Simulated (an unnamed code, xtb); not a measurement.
## C4H5Ga: which of two structures lies lower

We compare X, `C1=[CH][GaH][CH]=C1`, a singlet, with Y, a singlet given by its coordinates. Both are isolated molecules in the gas phase, relaxed with B3LYP/6-31G*.

X (Å):

```xyz
10

C     0.4935   -1.1558   -0.1626
C    -0.6525   -0.4548   -0.0771
C     1.8378    0.9024    0.0395
C     1.8139   -0.4360   -0.1007
Ga   -0.0738    1.4351    0.1153
H     0.5216   -2.2413   -0.2768
H    -1.6198   -0.9455   -0.1186
H    -0.8288    2.8067    0.2673
H     2.7742    1.4494    0.0872
H     2.7178   -1.0443   -0.1740
```

Y (Å):

```xyz
10

C     1.4421    0.2389   -0.2693
C     0.0722   -0.0710    0.1449
C    -0.8070    0.9208    0.4068
C     2.3864   -0.6714   -0.5493
Ga   -0.9012   -1.8646    0.4435
H     1.7047    1.2987   -0.3536
H    -1.8372    0.7202    0.7182
H    -0.5613    1.9842    0.3292
H     3.3883   -0.3817   -0.8524
H     2.1926   -1.7409   -0.4856
```

Close contacts (Å): C1–C2 1.46, C1–C4 1.34, C2–C3 1.35, C2–Ga5 2.06, C1–H6 1.10, C3–H7 1.09, C3–H8 1.09, C4–H9 1.09, C4–H10 1.09.

Energies in hartree; the thermal terms are from B3LYP/6-31G* harmonic frequencies (ideal gas, rigid rotor, one conformer each, 400 K, 1 atm) and include the zero-point energy:

|  | X | Y |
| --- | --- | --- |
| E, CCSD(T)/def2-SVP | −2077.994881 | −2077.996263 |
| E, MP2/def2-SVP | −2077.934024 | −2077.928519 |
| E, MP2/def2-TZVPP | −2078.478441 | −2078.470382 |
| zero-point energy | 0.070565 | 0.073748 |
| H(400 K) − E | 0.080904 | 0.085082 |
| G(400 K) − E | 0.029650 | 0.028395 |

Correct the CCSD(T) difference for the basis set by the MP2 change, then work out ΔE, ΔE₀, ΔH and ΔG for X → Y in kJ/mol (1 Eh = 2625.50 kJ/mol) and the equilibrium ratio [Y]/[X].

1. Differences Y − X: CCSD(T) −0.001382, MP2 in the small set +0.005505, MP2 in the large set +0.008059 Eh.
2. ΔE = −0.001382 + (+0.008059 − (+0.005505)) = +0.001172 Eh = +3.08 kJ/mol.
3. ΔE₀ = ΔE + ΔZPE = +0.001172 + (+0.003183) Eh = +11.43 kJ/mol.
4. ΔH = ΔE + (+0.004178) Eh = +14.05 kJ/mol.
5. ΔG = ΔE + (−0.001255) Eh = −0.22 kJ/mol, so ΔS = (ΔH − ΔG)/T = +35.7 J/(mol K).
6. kT = 1.2667 mEh, so K = [Y]/[X] = exp(−ΔG/kT) = exp(+0.07) ≈ 1.1.

The two are too close for this level to say which is favoured. An error of 4 kJ/mol in ΔG would change K by a factor of 3.3. Mirror images and further conformers aren't counted.

Other levels gave ΔE = −38.6 (B3LYP/6-31G*); −12.9 (HF/def2-SVP); +14.5 (MP2/def2-SVP); −3.6 (CCSD(T)/def2-SVP) kJ/mol. The correlated steps freeze 13 core orbitals; the filled d shell of Ga is correlated, in a basis made for valence electrons. Programs: unnamed code.

The unnamed code was a development build.
